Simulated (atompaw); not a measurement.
# How hard is this Sb (Z = 51) PAW (atompaw) potential?

* Element: antimony
* Generator: atompaw 4.2.0.5
* Type: PAW
* Functional: LDA (PW92)
* Relativity: non-relativistic
* Frozen core: [Kr]
* Valence charge: 15
* Reference configuration: 4d10 5s2 5p3
* Partial waves: 5s (bound): rc 2.65 bohr; 5s channel at 0.1 Ry: rc 2.65 bohr; 5p (bound): rc 2.65 bohr; 5p channel at 0.55 Ry: rc 2.65 bohr; 4d (bound): rc 2.65 bohr; 4d channel at -2 Ry: rc 1.45 bohr; 4f channel at 0.4 Ry: rc 2.60 bohr; 4f channel at 1.75 Ry: rc 1.92 bohr
* Local potential: ultrasoft scheme with l = 4 at 1 Ry, radius 1.75 bohr
* Core correction: smooth core density matched at 2.30 bohr
* Augmentation charge: sinc compensation charge, radius 2.55 bohr; PAW radius 2.65 bohr; waves and projectors: custom rrkj vanderbiltortho

The pseudo-atom Hamiltonian at the reference potential is diagonalised in spherical Bessel functions j_l(qr) that vanish at 20 bohr, with q² up to the cutoff. All-electron valence levels (Ry): 5s -0.8911, 5p -0.3713, 4d -2.5943.

Task: How do the lowest levels (Ry) of each channel move with the cutoff, and are there ghosts?

Result:

```json
{"cutoff (Ry)": "8", "s #1": "-0.8911", "s #2": "-0.0304", "p #1": "-0.3706", "p #2": "0.0263", "d #1": "-2.5548", "f #1": "0.1107", "f #2": "0.2321", "Σ f·Δε (mRy)": "397.3"}
{"cutoff (Ry)": "10", "s #1": "-0.8911", "s #2": "-0.0304", "p #1": "-0.3711", "p #2": "0.0262", "d #1": "-2.5819", "f #1": "0.1107", "f #2": "0.2321", "Σ f·Δε (mRy)": "124.9"}
{"cutoff (Ry)": "12", "s #1": "-0.8911", "s #2": "-0.0304", "p #1": "-0.3713", "p #2": "0.0262", "d #1": "-2.5914", "f #1": "0.1107", "f #2": "0.2321", "Σ f·Δε (mRy)": "29.2"}
{"cutoff (Ry)": "15", "s #1": "-0.8911", "s #2": "-0.1033", "p #1": "-0.3713", "p #2": "0.0262", "d #1": "-2.5939", "f #1": "0.1107", "f #2": "0.2321", "Σ f·Δε (mRy)": "4.6"}
{"cutoff (Ry)": "18", "s #1": "-0.9322", "s #2": "-0.8911", "p #1": "-0.3713", "p #2": "0.0262", "d #1": "-2.5942", "f #1": "0.1107", "f #2": "0.2321", "Σ f·Δε (mRy)": "1.3"}
{"cutoff (Ry)": "21", "s #1": "-1.2188", "s #2": "-0.8911", "p #1": "-0.3713", "p #2": "0.0262", "d #1": "-2.5942", "f #1": "0.1107", "f #2": "0.2321", "Σ f·Δε (mRy)": "1.0"}
{"cutoff (Ry)": "25", "s #1": "-1.3776", "s #2": "-0.8911", "p #1": "-0.3713", "p #2": "0.0262", "d #1": "-2.5943", "f #1": "0.1107", "f #2": "0.2321", "Σ f·Δε (mRy)": "0.4"}
{"cutoff (Ry)": "30", "s #1": "-1.4886", "s #2": "-0.8911", "p #1": "-0.3713", "p #2": "0.0262", "d #1": "-2.5943", "f #1": "0.1107", "f #2": "0.2321", "Σ f·Δε (mRy)": "0.2"}
{"cutoff (Ry)": "400", "s #1": "-1.5515", "s #2": "-0.8912", "p #1": "-0.3713", "p #2": "0.0262", "d #1": "-2.5943", "f #1": "0.1107", "f #2": "0.2321", "Σ f·Δε (mRy)": "0.0"}
```

Result: ghost state, extra bound levels that the all-electron valence spectrum of the same l lacks: s at -21.1 eV (a true bound ghost makes a file unfit for plane-wave use); 10 mRy is reached at 15 Ry and 1 mRy at 21 Ry.

Timing: the atompaw run behind this took 0.78 s on one thread (processor not recorded).
